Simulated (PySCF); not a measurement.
Isomers of C6H9P, one GFN2-xTB conformer each. Single-point energies are computed at PBE0/pcSseg-1 (PySCF, gas phase, no added dispersion term), electronic only.

| SMILES | GFN2-xTB relative energy (kJ/mol) |
| --- | --- |
| C=CC1=CCPC1 | 37.4 |
| Cc1c[pH]c(C)c1 | 0.0 |
| C#CC/P=C/CC | 199.8 |
| C#CP(C)C(=C)C | 202.2 |
| Cc1cc[pH]c1C | 3.8 |
| Cc1ccp(C)c1 | 15.8 |
| C=PC1=CCCC1 | 60.7 |

Conformers: `[CH2:1]=[CH:2][C:3]1=[CH:4][CH2:5][PH:6][CH2:7]1` with C1–C2–C3–C4 176°, C3–C4–C5–P6 -16°, C4–C5–P6–C7 20°, C5–P6–C7–C3 -20°, C2–C3–C7–P6 -166°; `[CH:1]#[C:2][CH2:3]/[P:4]=[CH:5]/[CH2:6][CH3:7]` with C2–C3–P4–C5 -46°, P4–C5–C6–C7 -118°; `[CH:1]#[C:2][P:3]([CH3:4])[C:5](=[CH2:6])[CH3:7]` with C2–P3–C5–C6 -7°; `[CH2:1]=[P:2][C:3]1=[CH:4][CH2:5][CH2:6][CH2:7]1` with C1–P2–C3–C4 -173°, C3–C4–C5–C6 12°, C4–C5–C6–C7 -18°, C5–C6–C7–C3 18°, P2–C3–C7–C6 169°.

Problem. What does PBE0/pcSseg-1 give for the same structures?

Solution. 
| SMILES | PBE0/pcSseg-1 E (Eh) | PBE0/pcSseg-1 (kJ/mol) | GFN2-xTB (kJ/mol) | point group |
| --- | --- | --- | --- | --- |
| Cc1ccp(C)c1 | -574.92270 | 0.0 | 15.8 | C1 |
| Cc1c[pH]c(C)c1 | -574.92121 | 3.9 | 0.0 | – |
| Cc1cc[pH]c1C | -574.91839 | 11.3 | 3.8 | – |
| C=CC1=CCPC1 | -574.91035 | 32.4 | 37.4 | C1 |
| C=PC1=CCCC1 | -574.90154 | 55.6 | 60.7 | C1 |
| C#CP(C)C(=C)C | -574.85115 | 187.8 | 202.2 | C1 |
| C#CC/P=C/CC | -574.84254 | 210.5 | 199.8 | C1 |

GFN2-xTB puts Cc1c[pH]c(C)c1 lowest instead; measured from each level's own lowest isomer, the values differ by up to 15.8 kJ/mol (Cc1ccp(C)c1: 15.8 against 0.0). Neighbours about 10 kJ/mol apart or less (Cc1ccp(C)c1 and Cc1c[pH]c(C)c1; Cc1c[pH]c(C)c1 and Cc1cc[pH]c1C) can change places with a better method, another conformer or zero-point energy.

Problem. Which frontier levels, dipoles and rotational constants go with these structures?

Solution. 
| SMILES | HOMO (eV, PBE0/pcSseg-1) | LUMO (eV) | dipole (D) | A, B, C (MHz) |
| --- | --- | --- | --- | --- |
| Cc1ccp(C)c1 | -6.52 | -1.04 | 1.31 | 4556, 1624, 1395 |
| Cc1c[pH]c(C)c1 | -6.34 | -0.83 | 1.19 | 3766, 1799, 1248 |
| Cc1cc[pH]c1C | -6.28 | -0.87 | 1.32 | 3130, 2266, 1350 |
| C=CC1=CCPC1 | -6.56 | -0.80 | 1.12 | 4977, 1456, 1164 |
| C=PC1=CCCC1 | -6.72 | -1.59 | 1.81 | 5382, 1416, 1151 |
| C#CP(C)C(=C)C | -6.69 | -0.12 | 1.23 | 3214, 1730, 1302 |
| C#CC/P=C/CC | -6.97 | -1.46 | 1.10 | 3162, 1330, 992.5 |

Cost: 7 timed runs behind this (PBE0/pcSseg-1 NMR shielding; inputs of 16 atoms) took 21 to 92 s of wall time each (median 24 s), on one thread of Arm Neoverse V1 or Arm Neoverse V2 (where recorded). Some hosts were shared with other jobs, which can slow a run.
